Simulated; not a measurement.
The polonium ion Po36+, configuration [Kr] 4d10 4f2.

All-electron calculation, non-relativistic Kohn-Sham, PBE, spin-polarised, spherical densities, point nucleus; open shells are filled with parallel spins first (spin-orbit coupling, left out, can overturn this in heavy ions); relativity is left out, which matters for an element this heavy. Program: a radial shooting solver on a logarithmic mesh with Libxc functionals.

Energy parts (Ry):
part                       energy
total                 -39920.9542
kinetic                39915.2549
electron-nucleus      -89641.8244
Hartree                10443.4572
exchange-correlation    -637.8420

Orbitals (lengths in bohr, moments of r in powers of bohr; r(90%) holds 90 % of the orbital's charge):
\begin{tabular}{lrrrrrr}
orbital & occ. & eigenvalue (Ry) & <r> & <r^2> & <r^4> & r(90%) \\ \hline
1s down & 1 & -6209.814 & 0.01801 & 0.0004336 & 4.735e-07 & 0.0320 \\
1s up & 1 & -6209.813 & 0.01801 & 0.0004336 & 4.735e-07 & 0.0320 \\
2s up & 1 & -1139.409 & 0.07569 & 0.006712 & 0.00007538 & 0.116 \\
2s down & 1 & -1139.393 & 0.07569 & 0.006711 & 0.00007537 & 0.116 \\
2p up & 3 & -1101.976 & 0.06391 & 0.004942 & 0.00004702 & 0.103 \\
2p down & 3 & -1101.967 & 0.06391 & 0.004942 & 0.00004701 & 0.103 \\
3s up & 1 & -352.8861 & 0.1887 & 0.04051 & 0.002421 & 0.274 \\
3s down & 1 & -352.5968 & 0.1886 & 0.04048 & 0.002418 & 0.274 \\
3p up & 3 & -335.2520 & 0.1794 & 0.03712 & 0.002118 & 0.266 \\
3p down & 3 & -334.9918 & 0.1793 & 0.03709 & 0.002114 & 0.266 \\
3d up & 5 & -302.4480 & 0.1562 & 0.02836 & 0.001377 & 0.240 \\
3d down & 5 & -302.2654 & 0.1561 & 0.02832 & 0.001374 & 0.240 \\
4s up & 1 & -148.9830 & 0.3855 & 0.1667 & 0.03860 & 0.545 \\
4s down & 1 & -148.7148 & 0.3858 & 0.1669 & 0.03870 & 0.545 \\
4p up & 3 & -141.0587 & 0.3830 & 0.1657 & 0.03876 & 0.547 \\
4p down & 3 & -140.7868 & 0.3833 & 0.1659 & 0.03888 & 0.547 \\
4d up & 5 & -126.6589 & 0.3738 & 0.1596 & 0.03751 & 0.545 \\
4d down & 5 & -126.3702 & 0.3743 & 0.1600 & 0.03767 & 0.546 \\
4f up & 2 & -108.1601 & 0.3468 & 0.1369 & 0.02992 & 0.519 \\
4f down & 0 & -107.8100 & 0.3473 & 0.1373 & 0.03013 & 0.520 \\
\end{tabular}

The highest occupied level is 4f up at -1471.6 eV. Virial ratio -V/T = 2.00014.

Timing: the calculation behind this took 0.15 s (wall time) on one thread (processor not recorded).
